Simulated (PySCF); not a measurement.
Members of one series of related molecules.

All values: PBE0/pcSseg-1 (PySCF) at GFN2-xTB geometries, gas phase, one conformer each.

**Question.** Rank by HOMO energy, lowest first.
A. `C[SiH2]SC(=C=S)CC(=O)O`
B. `CSC(=C=S)C[SiH2]C(=O)O`
C. `CSC(=C=S)CC(=O)[SiH2]O`

**Answer.** A (-6.41 eV), C (-6.21 eV), B (-6.00 eV).

**Question.** Rank by HOMO–LUMO gap, lowest first.
A. `CSC(=C=S)C[SiH2]C(=O)O`
B. `CSC(=C=S)[SiH2]C(=O)O`
C. `C(C(=O)O)C(=C=S)S[SiH2]C`

**Answer.** B (3.41 eV), A (3.60 eV), C (3.93 eV).

**Question.** Rank by dipole moment, lowest first.
A. `[CH3:1][S:2][C:3](=[C:4]=[S:5])[CH2:6][C:7](=[O:8])[SiH2:9][OH:10]` with C1–S2–C3–C4 77°, S2–C3–C6–C7 85°, C3–C6–C7–O8 -1°, C6–C7–Si9–O10 2°, C7–Si9–O10–H 180°
B. `[CH3:1][SiH2:2][S:3][C:4](=[C:5]=[S:6])[CH2:7][C:8](=[O:9])[OH:10]` with C1–Si2–S3–C4 -42°, Si2–S3–C4–C5 87°, S3–C4–C7–C8 83°, C4–C7–C8–O9 -9°, C7–C8–O10–H 179°
C. `[CH3:1][S:2][C:3](=[C:4]=[S:5])[CH2:6][SiH2:7][C:8](=[O:9])[OH:10]` with C1–S2–C3–C4 -55°, S2–C3–C6–Si7 -69°, C3–C6–Si7–C8 -49°, C6–Si7–C8–O9 89°, Si7–C8–O10–H 177°
D. `[CH3:1][S:2][C:3](=[C:4]=[S:5])[SiH2:6][C:7](=[O:8])[OH:9]` with C1–S2–C3–C4 6°, S2–C3–Si6–C7 178°, C3–Si6–C7–O8 130°, Si6–C7–O9–H 180°
E. `[O:1]=[C:2]([OH:3])[CH2:4][C:5](=[C:6]=[S:7])[S:8][SiH3:9]` with O1–C2–O3–H -1°, O1–C2–C4–C5 -19°, C2–C4–C5–C6 -96°, C4–C5–S8–Si9 -88°

**Answer.** C (1.92 D), D (2.20 D), B (2.80 D), E (3.13 D), A (3.97 D).

All values together:

```json
{"SMILES": "O=C(O)CC(=C=S)S[SiH3]", "formula": "C4H6O2S2Si", "μ (D)": "3.13", "HOMO (eV)": "-6.45", "LUMO (eV)": "-2.50", "lowest IAO charge (e)": "-0.471 (O)", "highest IAO charge (e)": "+0.570 (Si)", "lowest Hirshfeld charge (e)": "-0.220 (O)", "highest Hirshfeld charge (e)": "+0.278 (Si)"}
{"SMILES": "CSC(=C=S)[SiH2]C(=O)O", "formula": "C4H6O2S2Si", "μ (D)": "2.20", "HOMO (eV)": "-5.99", "LUMO (eV)": "-2.58", "lowest IAO charge (e)": "-0.503 (C)", "highest IAO charge (e)": "+0.765 (Si)", "lowest Hirshfeld charge (e)": "-0.263 (O)", "highest Hirshfeld charge (e)": "+0.349 (Si)"}
{"SMILES": "CSC(=C=S)C[SiH2]C(=O)O", "formula": "C5H8O2S2Si", "μ (D)": "1.92", "HOMO (eV)": "-6.00", "LUMO (eV)": "-2.39", "lowest IAO charge (e)": "-0.516 (C)", "highest IAO charge (e)": "+0.718 (Si)", "lowest Hirshfeld charge (e)": "-0.242 (O)", "highest Hirshfeld charge (e)": "+0.341 (Si)"}
{"SMILES": "CSC(=C=S)CC(=O)[SiH2]O", "formula": "C5H8O2S2Si", "μ (D)": "3.97", "HOMO (eV)": "-6.21", "LUMO (eV)": "-2.24", "lowest IAO charge (e)": "-0.798 (O)", "highest IAO charge (e)": "+0.963 (Si)", "lowest Hirshfeld charge (e)": "-0.296 (O)", "highest Hirshfeld charge (e)": "+0.402 (Si)"}
{"SMILES": "C[SiH2]SC(=C=S)CC(=O)O", "formula": "C5H8O2S2Si", "μ (D)": "2.80", "HOMO (eV)": "-6.41", "LUMO (eV)": "-2.49", "lowest IAO charge (e)": "-0.713 (C)", "highest IAO charge (e)": "+0.717 (Si)", "lowest Hirshfeld charge (e)": "-0.224 (O)", "highest Hirshfeld charge (e)": "+0.315 (Si)"}
```

Conformers: `[O:1]=[C:2]([OH:3])[CH2:4][C:5](=[C:6]=[S:7])[S:8][SiH3:9]` with O1–C2–O3–H -1°, O1–C2–C4–C5 -19°, C2–C4–C5–C6 -96°, C4–C5–S8–Si9 -88°; `[CH3:1][S:2][C:3](=[C:4]=[S:5])[SiH2:6][C:7](=[O:8])[OH:9]` with C1–S2–C3–C4 6°, S2–C3–Si6–C7 178°, C3–Si6–C7–O8 130°, Si6–C7–O9–H 180°; `[CH3:1][S:2][C:3](=[C:4]=[S:5])[CH2:6][SiH2:7][C:8](=[O:9])[OH:10]` with C1–S2–C3–C4 -55°, S2–C3–C6–Si7 -69°, C3–C6–Si7–C8 -49°, C6–Si7–C8–O9 89°, Si7–C8–O10–H 177°; `[CH3:1][S:2][C:3](=[C:4]=[S:5])[CH2:6][C:7](=[O:8])[SiH2:9][OH:10]` with C1–S2–C3–C4 77°, S2–C3–C6–C7 85°, C3–C6–C7–O8 -1°, C6–C7–Si9–O10 2°, C7–Si9–O10–H 180°; `[CH3:1][SiH2:2][S:3][C:4](=[C:5]=[S:6])[CH2:7][C:8](=[O:9])[OH:10]` with C1–Si2–S3–C4 -42°, Si2–S3–C4–C5 87°, S3–C4–C7–C8 83°, C4–C7–C8–O9 -9°, C7–C8–O10–H 179°.

Cost: 5 timed runs behind this (PBE0/pcSseg-1 NMR shielding; inputs of 15 to 18 atoms) took 41 to 77 s of wall time each (median 59 s), on one thread of Arm Neoverse V1 or Arm Neoverse V2. The hosts were shared, so the times are rough.
